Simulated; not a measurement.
Reaction (ligand exchange at a Zn–C bond): `C[CH2][Zn][Cl]` + CH₃SH → `C[S][Zn][Cl]` + `CC`

Calculated with an electronic-structure code (gas phase, PBE0-D4/def2-TZVP geometries, no zero-point term in ΔE). CCSD(T)/CBS adds triple-zeta CCSD(T) − MP2 to the extrapolated MP2 energy (def2 sets, frozen cores). This one scheme is used for every species. Functionals use def2-TZVPP. Scalar relativity is left out up to krypton. One conformer a species, not always the lowest.

```json
{"species": "`C[CH2][Zn][Cl]`", "BHLYP energy (Eh)": "-2318.82159"}
{"species": "CH₃SH", "BHLYP energy (Eh)": "-438.69868"}
{"species": "`C[S][Zn][Cl]`", "BHLYP energy (Eh)": "-2677.75869"}
{"species": "`CC`", "BHLYP energy (Eh)": "-79.80252"}
```

Question: Work out ΔE.

Answer: ΔE = (-2677.75869) + (-79.80252) − (-2318.82159) − (-438.69868) = -0.04094 Eh = -107.5 kJ/mol. CCSD(T)/CBS gives -104.3 kJ/mol.

Largest T1 diagnostic among the species: 0.013.

From PBE to PBE0 (25 % exact exchange), in def2-TZVPP and without D4, ΔE moves by −5.7 kJ/mol. In def2-TZVPP, CCSD(T) changes the Hartree–Fock value by +23.3 kJ/mol (the triples alone add +1.8 kJ/mol) and MP2 changes it by +23.2 kJ/mol.

Wall-clock times of runs on species here (6 to 9 atoms): PBE0-D4/def2-TZVPP single point (4 runs), 0.35 to 2.5 s each; PBE0-D4/def2-TZVP vibrational analysis (4 runs), 7.5 s to 1.7 min each. They ran on 2 to 4 threads of Arm Neoverse V2 or Intel Xeon 6975P-C (where recorded). Some hosts were shared with other jobs. The program was a development build.
